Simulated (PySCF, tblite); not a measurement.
Species: C7H15Al.
SMILES: `CC[CH2][Al]1[CH2]CC[CH2]1`

Jobs on this species (23 atoms, 70 electrons) with PySCF (density fitting) and tblite. Hardware of each: one thread, Arm Neoverse V1 (aarch64) (shared host). Times come from a shared host and carry two figures at best.

```
                level and settings                                                                           work  basis functions  SCF cycles  wall time
               CAM-B3LYP/def2-SVPD  10 singlets by full TDDFT, 4 Tamm–Dancoff triplets, polarisability, ΔSCF ions              284           ?          ?
                          GFN2-xTB                                                              L-BFGS relaxation                –           –          –
PBE0-D3(BJ)/def2-SVP, grid level 1                   geometry optimisation from a GFN2-xTB start shaken at random              191           ?          ?
                     PBE0/pcSseg-1                shieldings, ring-centre shieldings, charges and field gradients              218          13       39 s
                    B3LYP/pcSseg-1                                             shieldings, ring-centre shieldings              218          13       37 s
                          GFN2-xTB                                                  Hessian by finite differences                –           –          –
```

**Question.** Fill in the missing figures.

**Answer.** 
- CAM-B3LYP/def2-SVPD; 10 singlets by full TDDFT, 4 Tamm–Dancoff triplets, polarisability, ΔSCF ions: 5.2 min, 12 SCF cycles
- PBE0-D3(BJ)/def2-SVP, grid level 1; geometry optimisation from a GFN2-xTB start shaken at random: 4.6 min, 91 SCF cycles
